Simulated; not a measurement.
`C#C[SiH2]C[SiH3]` + NH₃ → `C#C[SiH2]N` + `C[SiH3]`  (ligand exchange at the Si–C bond)

Computed with an electronic-structure code on PBE0-D4/def2-TZVP structures; ΔE is electronic, products minus reactants. CCSD(T)/CBS adds triple-zeta CCSD(T) − MP2 to the extrapolated MP2 energy (def2 sets, frozen cores). This one scheme is used for every species. DFT in def2-TZVPP. B3LYP here is the variant with VWN-RPA as its local correlation; programs differ in this. One conformer a species, not always the lowest.

```
         level  ΔE (eV)
        PBE-D4    -0.40
      B3LYP-D4    -0.48
       ωB97M-V    -0.47
MP2/def2-TZVPP    -0.45
```

Question: What does CCSD(T)/CBS give? (An estimate is asked.)

Answer: Computed: -0.44 eV. The listed levels differ from it by 0.04, -0.04, -0.03, -0.01 eV.

Largest T1 diagnostic among the species: 0.012.

In def2-TZVPP, CCSD(T) changes the Hartree–Fock value by +0.18 eV (the triples alone add +0.03 eV) and MP2 changes it by +0.17 eV. The D4 term adds +0.07 eV with B3LYP and +0.04 eV with PBE0; it sums over pairs of atoms, weighted by their polarisabilities, and B3LYP, whose exchange is more repulsive, gets the larger term.

CCSD(T)/CBS has its own doubt, a few kJ/mol and more with outer-core shells, so smaller differences from it don't rank the levels.

Wall-clock times of runs on species here (4 to 13 atoms): PBE-D4/def2-TZVPP single point (4 runs), 0.75 to 3.7 s each; CCSD(T)/def2-TZVPP single point (4 runs), 1.6 s to 3.5 min each. They ran on 2 to 4 threads of various AMD EPYC, Arm Neoverse and Intel Xeon processors. The hosts were shared, and the program was a development build.
